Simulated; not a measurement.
A set of 12 reactions (ligand exchange), with CCSD(T)/CBS values in kJ/mol:

```tsv
reaction	ΔE
`[CH3][Ta]([F])([F])=[S]` + H–F → `[F][Ta]([F])([F])=[S]` + CH₄	-164.6
`C[C](F)(Cl)[GeH3]` + `NC=O` → `O=C[NH][GeH3]` + `CC(F)Cl`	-46.1
`OC(O)[SiH3]` + `[OH][Al]([OH])[F]` → `[OH][Al]([F])[O][SiH3]` + `OCO`	-137.7
`C[SiH3]` + `O[Si](O)(F)O[SiH3]` → `O[Si](F)(O[SiH3])O[SiH3]` + CH₄	-111.2
`O[SiH](F)[SiH2]S` + `N[SiH](O)Cl` → `O[Si@H](F)N[Si@H](O)Cl` + `[SiH3]S`	-96.8
`B/C=[N]\[AlH][SiH3]` + `CC=N` → `BN=CC` + `C=[N][AlH][SiH3]`	-83.1
`N[SiH2]BF` + `N[SiH](O)Cl` → `N[SiH2]O[SiH](N)Cl` + `BF`	-161.5
`[GeH3][SiH2][GeH3]` + H₂S → `S[SiH2][GeH3]` + GeH₄	-31.2
`C#[C][InH2]` + HI → `[InH2][I]` + `C#C`	-129.2
`CC/C=[CH]/[AlH2]` + HBr → `[AlH2][Br]` + `C=CCC`	-157.5
`CB(N)[SiH2]O` + CH₃OH → `COB(C)N` + `O[SiH3]`	-139.5
`[NH2][V](=[O])([OH])[Cl]` + H–F → `[O]=[V]([OH])([F])[Cl]` + NH₃	-52.5
```

Computed with an electronic-structure code on PBE0-D4/def2-TZVP structures; ΔE is electronic, products minus reactants. CCSD(T)/CBS is the MP2 limit (def2-TZVPP, def2-QZVPP) plus CCSD(T) − MP2 in def2-TZVPP, frozen cores. This one scheme is used for every species. Double bonds are as drawn, so ΔE can hold a change between cis and trans. DFT in def2-TZVPP. def2 core potentials past Kr. For Br, Ge, I, In, Ta, V outer-core shells are correlated without core-valence functions, which leaves a few kJ/mol of doubt a bond. Scalar relativity is left out up to krypton. One conformer a species, not always the lowest. Close contacts that the SMILES don't draw, and that count in the energies: N···B 1.76 Å in `B/C=[N]\[AlH][SiH3]`.

(1) Give the mean, mean absolute and largest difference (level minus CCSD(T)/CBS, kJ/mol) for: r2SCAN-D4, PBE0-D4, ωB97X-V, B2PLYP, PBE, PBE0, HF/def2-TZVPP, MP2/def2-TZVPP, SCS-MP2/def2-TZVPP, HF/def2-QZVPP, MP2/def2-QZVPP, SCS-MP2/def2-QZVPP, HF/CBS(def2), MP2/CBS(def2). (Best estimate.)

The largest T1 diagnostic in the set is 0.033, for `[NH2][V](=[O])([OH])[Cl]` (customary mark 0.02).

CCSD(T)/CBS is a level of theory with its own doubt, and the functionals carry their triple-zeta basis error, so these figures describe this set and don't rank the functionals.

## Answers

(1) The calculation gave: 
```json
{"level": "r2SCAN-D4", "mean": "-2.7", "mean absolute": "6.5", "largest": "-23.6"}
{"level": "PBE0-D4", "mean": "3.4", "mean absolute": "7.2", "largest": "14.0"}
{"level": "ωB97X-V", "mean": "-2.2", "mean absolute": "5.8", "largest": "-19.8"}
{"level": "B2PLYP", "mean": "-5.5", "mean absolute": "6.5", "largest": "-20.4"}
{"level": "PBE", "mean": "6.6", "mean absolute": "14.6", "largest": "31.0"}
{"level": "PBE0", "mean": "3.0", "mean absolute": "8.4", "largest": "21.0"}
{"level": "HF/def2-TZVPP", "mean": "-20.6", "mean absolute": "20.6", "largest": "-47.7"}
{"level": "MP2/def2-TZVPP", "mean": "-1.3", "mean absolute": "5.0", "largest": "9.3"}
{"level": "SCS-MP2/def2-TZVPP", "mean": "-4.3", "mean absolute": "6.6", "largest": "12.2"}
{"level": "HF/def2-QZVPP", "mean": "-21.6", "mean absolute": "21.6", "largest": "-47.3"}
{"level": "MP2/def2-QZVPP", "mean": "-1.8", "mean absolute": "4.1", "largest": "-9.6"}
{"level": "SCS-MP2/def2-QZVPP", "mean": "-4.7", "mean absolute": "5.4", "largest": "-9.3"}
{"level": "HF/CBS(def2)", "mean": "-21.7", "mean absolute": "21.7", "largest": "-47.2"}
{"level": "MP2/CBS(def2)", "mean": "-1.5", "mean absolute": "4.6", "largest": "9.0"}
```

Wall-clock times of runs on species here (2 to 14 atoms): PBE0-D4/def2-TZVPP single point (45 runs), 0.15 to 12 s each on 2 to 4 threads, plus one NVIDIA H100 GPU for 3 of the runs; r2SCAN-D4/def2-TZVPP single point (45 runs), 0.45 to 18 s each on 2 to 4 threads, plus one NVIDIA H100 GPU for 3 of the runs; CCSD(T)/def2-QZVPP single point (12 runs), 0.75 to 87 s each on 2 threads, plus one NVIDIA H100 GPU for 2 of the runs; MP2/def2-QZVPP single point (31 runs), 4.3 to 52 s each on 2 to 4 threads, plus one NVIDIA H100 GPU for 5 of the runs; CCSD(T)/def2-TZVPP single point (45 runs), 0.25 s to 6.6 min each on 2 to 4 threads, plus one NVIDIA H100 GPU for 5 of the runs; PBE0-D4/def2-TZVP vibrational analysis (35 runs), 1.2 s to 4.4 min each on 2 to 4 threads. They ran on various AMD EPYC, Arm Neoverse and Intel Xeon processors (where recorded). Some hosts and some GPUs were shared, so the times are rough. The program was a development build.
